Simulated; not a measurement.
`FC(F)(F)/C=C/c1ccc(/C=C/c2ccc(/C=C/c3ccc(/C=C/c4ccc(C(F)(F)F)cc4)cc3)cc2)cc1` with charge +1. Charge 1, multiplicity 2. Geometry PBE-D4/def2-SVP, that of the neutral singlet; atoms count from 1.

Cartesian coordinates in Å:
```
F 6.140 -9.615 -9.475
C 6.139 -8.292 -9.789
F 7.431 -7.901 -9.899
F 5.575 -8.187 -11.022
C 5.373 -7.500 -8.779
C 5.924 -6.501 -8.053
C 5.266 -5.671 -7.047
C 6.011 -4.665 -6.388
C 5.424 -3.845 -5.423
C 4.061 -3.988 -5.062
C 3.496 -3.106 -4.049
C 2.221 -3.130 -3.564
C 1.649 -2.247 -2.557
C 2.361 -1.181 -1.947
C 1.757 -0.368 -0.992
C 0.410 -0.564 -0.584
C -0.166 0.324 0.415
C -1.434 0.277 0.920
C -2.015 1.169 1.913
C -3.357 0.967 2.324
C -3.961 1.797 3.268
C -3.260 2.878 3.858
C -3.939 3.718 4.836
C -3.419 4.789 5.500
C -4.108 5.629 6.477
C -5.460 5.437 6.859
C -6.071 6.270 7.797
C -5.349 7.325 8.386
C -5.993 8.186 9.444
F -7.329 8.304 9.252
F -5.818 7.663 10.686
F -5.469 9.435 9.465
C -4.009 7.538 8.020
C -3.402 6.700 7.080
C -1.914 3.080 3.447
C -1.311 2.253 2.506
C -0.301 -1.631 -1.193
C 0.302 -2.443 -2.149
C 3.315 -5.000 -5.726
C 3.900 -5.816 -6.689
H 4.318 -7.803 -8.679
H 6.990 -6.278 -8.229
H 7.073 -4.530 -6.647
H 6.028 -3.069 -4.926
H 4.199 -2.355 -3.650
H 1.523 -3.891 -3.954
H 3.406 -0.986 -2.231
H 2.333 0.453 -0.538
H 0.518 1.109 0.781
H -2.117 -0.509 0.554
H -3.929 0.135 1.884
H -5.005 1.614 3.566
H -4.985 3.430 5.037
H -2.373 5.078 5.303
H -6.047 4.623 6.409
H -7.123 6.111 8.074
H -3.445 8.368 8.470
H -2.352 6.875 6.796
H -1.330 3.908 3.877
H -0.268 2.449 2.217
H -1.348 -1.824 -0.913
H -0.275 -3.263 -2.606
H 2.252 -5.145 -5.482
H 3.286 -6.586 -7.179
```

Single mean-field runs in def2-SVP are fitted with def2-universal-jkfit.

Problem. Estimate the Mulliken populations of the heavy atoms from the PBE0/def2-SVP orbitals of the program.

Solution. 
```csv
atom,charge (e),spin (α − β)
F1,-0.19,0.00
C2,0.61,-0.01
F3,-0.19,0.00
F4,-0.19,0.00
C5,-0.16,0.10
C6,0.02,-0.06
C7,0.01,0.11
C8,-0.01,-0.05
C9,-0.02,0.07
C10,0.01,-0.03
C11,0.03,0.15
C12,0.00,-0.02
C13,0.03,0.11
C14,0.00,-0.01
C15,-0.02,0.03
C16,0.02,0.06
C17,0.01,0.07
C18,0.02,0.10
C19,0.02,0.03
C20,-0.01,0.05
C21,-0.02,-0.03
C22,0.03,0.12
C23,0.00,-0.05
C24,0.03,0.16
C25,0.02,-0.04
C26,-0.02,0.06
C27,0.02,-0.04
C28,-0.18,0.08
C29,0.64,0.00
F30,-0.19,0.00
F31,-0.19,0.00
F32,-0.19,0.00
C33,0.02,-0.04
C34,-0.03,0.06
C35,-0.01,-0.03
C36,0.00,0.05
C37,0.00,0.04
C38,-0.02,-0.02
C39,-0.01,0.07
C40,0.00,-0.05
```
Mulliken values depend strongly on the basis.

Problem. Where does the spin sit?

Solution. Summed by element: F 0.01, C 1.03, H -0.03, of 1 unpaired in all. Largest on single atoms: C24 0.16, C11 0.15, C22 0.12.

Problem. And the Mayer bond orders between heavy atoms (over 0.3, the first 40 of 43)?

Solution. F1–C2 1.10 (1.36 Å); C2–F3 1.11 (1.35 Å); C2–F4 1.10 (1.36 Å); C2–C5 1.01 (1.49 Å); C5–C6 1.79 (1.35 Å); C6–C7 1.10 (1.46 Å); C7–C8 1.33 (1.41 Å); C7–C40 1.30 (1.42 Å); C8–C9 1.43 (1.40 Å); C9–C10 1.30 (1.42 Å); C10–C11 1.17 (1.46 Å); C10–C39 1.27 (1.42 Å); C11–C12 1.57 (1.36 Å); C12–C13 1.19 (1.46 Å); C13–C14 1.27 (1.42 Å); C13–C38 1.26 (1.42 Å); C14–C15 1.50 (1.39 Å); C15–C16 1.25 (1.42 Å); C16–C17 1.20 (1.46 Å); C16–C37 1.26 (1.42 Å); C17–C18 1.53 (1.37 Å); C18–C19 1.20 (1.46 Å); C19–C20 1.27 (1.42 Å); C19–C36 1.25 (1.42 Å); C20–C21 1.46 (1.39 Å); C21–C22 1.28 (1.42 Å); C22–C23 1.17 (1.46 Å); C22–C35 1.26 (1.42 Å); C23–C24 1.60 (1.36 Å); C24–C25 1.13 (1.46 Å); C25–C26 1.31 (1.42 Å); C25–C34 1.31 (1.42 Å); C26–C27 1.44 (1.39 Å); C27–C28 1.36 (1.41 Å); C28–C29 0.96 (1.51 Å); C28–C33 1.38 (1.41 Å); C29–F30 1.11 (1.36 Å); C29–F31 1.13 (1.36 Å); C29–F32 1.11 (1.36 Å); C33–C34 1.41 (1.40 Å).
